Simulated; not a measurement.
Reactions of diethylamine (`CCNCC`).

Calculated with an electronic-structure code (gas phase, PBE0-D4/def2-TZVP geometries, no zero-point term in ΔE). CCSD(T)/CBS adds triple-zeta CCSD(T) − MP2 to the extrapolated MP2 energy (def2 sets, frozen cores). This one scheme is used for every species. DFT in def2-TZVPP. B3LYP here is the variant with VWN-RPA as its local correlation; programs differ in this. Elements past krypton have def2 core potentials. For As, In, Mg outer-core shells are correlated without core-valence functions, which leaves a few kJ/mol of doubt a bond. Scalar relativity is left out up to krypton. Each species was taken in one conformer, which may not be the lowest. Close contacts that the SMILES don't draw, and that count in the energies: Cl···B 2.13 Å in `BC(Cl)CC`.

```csv
reaction,CCSD(T)/CBS(def2) (kJ/mol)
`CCNCC` + `[OH][In]([F])[F]` → `CC[O][In]([F])[F]` + `CCN`,?
`CCNCC` + `BCCl` → `BC(Cl)CC` + `CCN`,-47
`CCNCC` + `C[SiH2]O` → `CO[SiH2]C` + `CCNC`,59
`CCNCC` + `[OH][Al]1[O][SiH2]1` → `C[SiH]1[O][Al]1[OH]` + `CCNC`,-46
`CCNCC` + H₂S → `CCNCS` + CH₄,?
`CCNCC` + `CNP` → `CN(C)P` + `CCNC`,22
`CCNCC` + `[NH2][MgH]` → `C[CH2][Mg][NH2]` + `CCN`,-33
`CCNCC` + `O[AsH2]` → `CO[AsH2]` + `CCNC`,48
`CCNCC` + `C=CS` → `C=CSCC` + `CCN`,?
```

Task: Fill in the missing values. (Estimate.)

Result: The calculation gave: `CCNCC` + `[OH][In]([F])[F]` → `CC[O][In]([F])[F]` + `CCN`: +19.1 kJ/mol; `CCNCC` + H₂S → `CCNCS` + CH₄: +0.4 kJ/mol; `CCNCC` + `C=CS` → `C=CSCC` + `CCN`: -30.2 kJ/mol.

Largest T1 diagnostic: 0.018, for `[OH][In]([F])[F]`.

Wall-clock times of runs on species here (3 to 16 atoms): PBE0-D4/def2-TZVPP single point (22 runs), 0.25 to 6.5 s each on 2 to 4 threads, plus one NVIDIA H100 GPU for one of the runs; PBE0-D4/def2-TZVP vibrational analysis (18 runs), 1.7 s to 4 min each on 2 to 4 threads. They ran on various AMD EPYC, Arm Neoverse and Intel Xeon processors (where recorded). Some hosts and some GPUs were shared, so the times are rough. The program was a development build.
